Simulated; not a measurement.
The same path of CH₅Ga (7 atoms, charge 0, multiplicity 1) was run twice with different band settings. Lost on the way: Ga1–C2, Ga1–H6. Made: C2–H6.

The calculation used RKS BHLYP-D4/def2-SVP.

Relaxed end points:

```xyz
7
Properties=species:S:1:pos:R:3
Ga 0.565 0.041 -0.001
C 1.096 -0.039 1.894
H 0.250 -0.197 2.565
H 1.818 -0.848 2.046
H 1.600 0.890 2.180
H 1.660 0.266 -1.104
H -0.932 -0.114 -0.443
```

```xyz
7
Properties=species:S:1:pos:R:3
Ga -0.468 0.765 -0.986
C 1.610 -0.128 1.629
H 0.621 -0.555 1.442
H 2.061 -0.647 2.476
H 1.515 0.935 1.865
H 2.248 -0.249 0.751
H -1.529 -0.121 -0.040
```

Common settings: movable images 9; climbing image yes; spring 5.0 eV/Å²; optimiser quadratic models (default); start path through a guess of the saddle point; iteration limit 60; end points relaxed.

| run | force threshold |
| --- | --- |
| 1 | 0.05 eV/Å |
| 2 | 0.5 eV/Å |

Question: What does each run give, and how far can it be trusted?

Answer: Run 1: converged after 16 iterations, highest image 3.075 eV above the first end. Neighbouring images differ by up to 2.0 eV, so the band resolves the path poorly. A vibrational analysis at the climbing image gives one clearly imaginary mode, 1363i cm⁻¹: a first-order saddle point.
Run 2: converged after 8 iterations, highest image 3.091 eV above the first end. The threshold of 0.5 eV/Å is loose, so the images may lie well off the minimum-energy path. Neighbouring images differ by up to 1.6 eV, so the band resolves the path poorly. The order of the stationary point at the top wasn't checked.
The orbitals stay closed-shell, which can raise the energy where a bond breaks towards radicals; this wasn't checked here.

Wall time of the runs: BHLYP-D4/def2-SVP relaxation (2 runs, 7 atoms), 8.9 to 17 s each; BHLYP-D4/def2-SVP vibrational analysis, 38 s; BHLYP-D4/def2-SVP path search (2 runs, 7 atoms), 97 s to 3.1 min each. They ran on one thread of Intel Xeon 6975P-C (Granite Rapids). Launch command: `dft run input.yaml --threads 1 --pin off --max-ram 2048MiB --backend cpu --events-out ev --progress --plain --runs-dir out`. The times give a sense of scale, and aren't a controlled comparison. The hosts were shared, and the program was a development build.
